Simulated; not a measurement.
Cost and result for the atomization energy of C$_{2}$H$_{10}$SiSn (`CC[SiH2][SnH3]`) (14 atoms, 13 bonds).

Z-matrix (Å, degrees):
```
C
C 1 1.525
H 1 1.093 2 111.6
H 1 1.093 2 111.4 3 -119.8
H 1 1.093 2 111.5 3 120.1
Si 2 1.883 1 113.7 3 61.2
H 2 1.096 1 110.4 3 -177.8
H 2 1.095 1 110.6 3 -60.6
Sn 6 2.564 2 111.6 1 -59.6
H 6 1.491 2 110.0 1 60.6
H 6 1.490 2 110.5 1 179.5
H 9 1.711 6 110.9 2 -55.8
H 9 1.709 6 111.6 2 -175.8
H 9 1.710 6 111.8 2 63.8
```

Total charge 0; spin multiplicity 1. Correlated methods include outer-core shells of Sn, which these sets cover unevenly. Sn: def2 effective core potential. The geometry is a stationary point of PBE0-D4/def2-TZVP. It is one conformer, not always the lowest. Program: an electronic-structure code. All runs use 2 threads of an AMD EPYC 7R13 on a shared host and a share of an NVIDIA H100 80 GB. Times are those of one run each, without the atoms' runs, and a repeat can differ threefold. Electronic energies, without spin–orbit coupling; frozen cores. CCSD(T)/CBS adds CCSD(T) − MP2 in def2-TZVPP to the MP2 limit, and its time is that of the two runs behind it. T1 = 0.012. With those shells the extrapolation isn't a true limit. B3LYP takes the VWN-RPA correlation (the form of Gaussian; ORCA's B3LYP/G).

CCSD(T)/CBS is a level of theory with its own doubt, some kJ/mol a heavy atom from the limit and from the frozen cores, so smaller differences don't rank the functionals.

```tsv
level	functions	wall time	atomization (kJ/mol)	difference from CCSD(T)/CBS	per bond
PBE0-D4/def2-TZVPP	294	1.6 s	4478.3	-33.5	-2.6
B3LYP-D4/def2-TZVPP (with forces)	294	1.9 s	4492.4	-19.4	-1.5
PBE-D4/def2-TZVPP (with forces)	294	2.1 s	4496.2	-15.6	-1.2
r2SCAN-D4/def2-TZVPP (with forces)	294	2.1 s	4493.2	-18.6	-1.4
B2PLYP/def2-TZVPP	294	2.1 s	4431.5	-80.3	-6.2
ωB97X-V/def2-TZVPP	294	2.3 s	4524.2	12.4	1.0
ωB97M-V/def2-TZVPP (with forces)	294	3 s	4499.6	-12.2	-0.9
MP2/def2-QZVPP	566	3.3 s	4432.1	-79.7	-6.1
CCSD(T)/def2-TZVPP	294	3.7 s	4413.7	-98.1	-7.5
CCSD(T)/CBS(def2)	–	7 s	4511.8	0.0	0.0
```

The D4 term adds +47.8 kJ/mol with B3LYP and +25.5 kJ/mol with PBE0; it sums over pairs of atoms, weighted by their polarisabilities, and B3LYP, whose exchange is more repulsive, gets the larger term. From PBE to PBE0 (25 % exact exchange), in def2-TZVPP and without D4, the atomization energy moves by −13.7 kJ/mol: exact exchange takes away binding that semilocal exchange gives to molecules. In def2-TZVPP, CCSD(T) changes the Hartree–Fock value by +1018.3 kJ/mol (the triples alone add +44.2 kJ/mol) and MP2 changes it by +978.7 kJ/mol; breaking electron pairs costs correlation energy, which Hartree–Fock lacks.

Spin–orbit coupling would lower the free Sn atoms strongly, and the atomization energy with them, by more than many differences here. For some Ge, Se and Sn compounds the MP2-based and the directly extrapolated limit differ by 10 to 25 kJ/mol.
